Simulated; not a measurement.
Neutral lanthanum, 57 electrons, occupied as [Xe] 5d1 6s2. Method: non-relativistic Kohn-Sham, r2SCAN, spin-polarised, spherical densities, point nucleus; open shells are filled with parallel spins first (spin-orbit coupling, left out, can overturn this in heavy ions); meta-GGA in the generalised Kohn-Sham scheme; relativity is left out, which matters for an element this heavy; computed with a radial shooting solver on a logarithmic mesh with Libxc functionals.

Local quantities along the radius. ELF = 1/(1 + alpha^2) is the electron localisation function; alpha = (tau - tau_W)/tau_unif compares the Pauli kinetic energy density with that of the uniform gas (summed over spins); -r V(r) is the screened charge that the Kohn-Sham potential of spin up presents (atomic units); s = |grad rho|/(2 (3 pi^2)^(1/3) rho^(4/3)) is the reduced gradient.

r (bohr)	ELF	alpha	-r V(r)	s
0.001404	1.000	0.02199	56.63	0.3823
0.001648	0.999	0.02283	56.56	0.3858
0.001918	0.999	0.02379	56.48	0.3898
0.002233	0.999	0.02497	56.39	0.3944
0.002621	0.999	0.02650	56.28	0.4001
0.003051	0.999	0.02831	56.16	0.4066
0.003581	0.999	0.03072	56.01	0.4146
0.004168	0.999	0.03364	55.84	0.4236
0.004853	0.999	0.03739	55.64	0.4344
0.005695	0.998	0.04259	55.40	0.4478
0.00663	0.998	0.04922	55.13	0.4630
0.00778	0.997	0.05881	54.81	0.4821
0.009057	0.995	0.07165	54.45	0.5036
0.01054	0.992	0.09007	54.05	0.5291
0.01237	0.986	0.1191	53.55	0.5606
0.0144	0.975	0.1616	53.02	0.5950
0.0169	0.949	0.2328	52.39	0.6348
0.01968	0.895	0.3423	51.71	0.6723
0.02291	0.789	0.5165	50.91	0.7014
0.02688	0.613	0.7944	49.92	0.7055
0.0313	0.440	1.129	48.85	0.6615
0.03673	0.333	1.416	47.71	0.5519
0.04276	0.328	1.432	46.53	0.4167
0.04978	0.412	1.194	45.17	0.3118
0.05841	0.562	0.8830	43.71	0.2746
0.068	0.683	0.6810	42.13	0.3004
0.0798	0.736	0.5984	40.29	0.3644
0.0929	0.705	0.6470	38.41	0.4358
0.1082	0.583	0.8454	36.37	0.4871
0.1269	0.411	1.196	34.10	0.4669
0.1478	0.341	1.389	31.85	0.3543
0.172	0.421	1.172	29.69	0.2425
0.2019	0.605	0.8083	27.42	0.2354
0.235	0.730	0.6081	25.15	0.3212
0.2758	0.748	0.5809	22.72	0.4682
0.321	0.608	0.8026	20.46	0.6286
0.3737	0.303	1.517	18.08	0.6801
0.4386	0.193	2.045	15.95	0.3947
0.5106	0.411	1.196	14.16	0.1665
0.5992	0.714	0.6337	12.27	0.2366
0.6975	0.778	0.5342	10.45	0.4027
0.812	0.693	0.6648	8.829	0.5909
0.9529	0.440	1.128	7.155	0.7535
1.109	0.242	1.768	5.938	0.7080
1.302	0.313	1.483	5.016	0.4864
1.516	0.601	0.8146	4.180	0.4529
1.764	0.759	0.5634	3.475	0.5923
2.07	0.712	0.6358	2.817	0.8261
2.41	0.482	1.036	2.214	1.073
2.829	0.199	2.003	1.630	1.208
3.293	0.130	2.591	1.413	1.039
3.834	0.266	1.662	1.338	0.8587
4.499	0.591	0.8322	1.096	0.9617
5.237	0.808	0.4879	1.006	1.287
6.146	0.891	0.3495	0.8430	1.880
7.155	0.899	0.3352	0.5885	2.842
8.329	0.857	0.4088	-0.1198	4.552
9.775	0.717	0.6289	-0.001806	8.031
11.38	0.441	1.126	0.1816	14.93
13.35	0.125	2.650	0.04630	31.65

On this mesh the ELF has minima near r = 0.043, 0.15, 0.44, 1.1, 3.3 bohr, which separate the shells, and maxima near 0.080 (0.74), 0.28 (0.75), 0.70 (0.78), 1.8 (0.76), 7.2 (0.90).

Cost: the run behind this took 0.22 s on one thread (processor not recorded).
